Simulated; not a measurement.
Several starts with the same atoms were relaxed. GeCl2. Multiplicity 1 throughout.

The numbers are results of PBE/def2-TZVP, restricted, not measurements.

|  | start | first stationary point | final structure | point group | ΔE (kcal/mol) |
|---|---|---|---|---|---|
| A | linear | saddle of order 2 (D∞h; linear; against the end: Cl–Ge 2.33 against 2.21 Å; sorted bond angles differing by up to 79°) | same bonds, bent, 101° | C2v | 0.0 |
| B | bent 90 | minimum | same bonds, bent, 101° | C2v | 0.0 |
| C | bent 150 | minimum | same bonds, bent, 101° | C2v | 0.0 |
| D | bent 120 | minimum | same bonds, bent, 101° | C2v | 0.0 |

A symmetric start tends to keep its symmetry and may stop on a saddle point; such points were followed down their imaginary modes. ΔE is the electronic energy of the final structure above the lowest one found. Bonds are judged by distance (1.2 times the sum of covalent radii, 1.32 for bridging hydrogen, 1.5 where pieces are held stiffly; atoms across a flat four-ring of two O, N, S or halogen bridges, and doubly bridged s-block atoms, are not joined). These are local relaxations, not a global search.
